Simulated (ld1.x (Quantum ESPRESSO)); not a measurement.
## Pseudopotential generation for silver (Ag): TM, LDA (PZ), fully relativistic.

| Item | Value |
| --- | --- |
| Element | silver |
| Generator | ld1.x (Quantum ESPRESSO) 7.5 |
| Type | norm-conserving Troullier–Martins (Kleinman–Bylander form) |
| Functional | LDA (PZ) |
| Relativity | fully relativistic |
| Frozen core | [Ar] 3d10 |
| Valence charge | 19 |
| Reference configuration | 4s2 4p6 4d10 5s0.5 5p0.5 |
| Partial waves | 4p (bound): rc 1.50 bohr; 4d (bound): rc 1.30 bohr; 4s (bound): rc 0.85 bohr |
| Local potential | the s channel |
| Core correction | none |

Open shells are filled in proportion to 2j + 1 (rel_dist='average').

Occupied shells without a wave of their own: 5p, 5s. They enter only through the test configuration that unscreens the potential.

All-electron outer shells of the reference configuration (LDA (PZ), scalar-relativistic, ld1.x):

| shell | level (eV) | outermost node (bohr) | outermost maximum (bohr) |
| --- | --- | --- | --- |
| 3p | -558.24 | 0.15 | 0.32 |
| 3d | -359.92 | – | 0.27 |
| 4s | -96.13 | 0.44 | 0.82 |
| 4p | -59.72 | 0.44 | 0.87 |
| 4d | -8.69 | 0.43 | 1.04 |
| 5s | -5.45 | 1.11 | 2.46 |
| 5p | -1.43 | 1.25 | 3.58 |

Question: Does the potential have ghost states?

Answer: No extra level below or beside the all-electron valence levels (p1/2, p3/2, d3/2, d5/2, s, f tested).

Question: Tests: 4s2 4p6 4d10 5s1 5p0; 4s2 4p6 4d10 5s0 5p0; 4s2 4p6 4d9 5s0 5p0; 4s2 4p6 4d7 5s0 5p0; 4s2 4p6 4d8 5s0 5p0; 4s2 4p6 4d10 5s0.5 5p0; 4s2 4p6 4d9 5s1 5p0. Which has the largest error in its energy relative to the reference configuration, and how large is it?

Answer: 4s2 4p6 4d7 5s0 5p0, with -433 meV (all-electron minus pseudo) on +116.88 eV.

Run time: the run behind this took 3 s of wall time on one thread (processor not recorded).
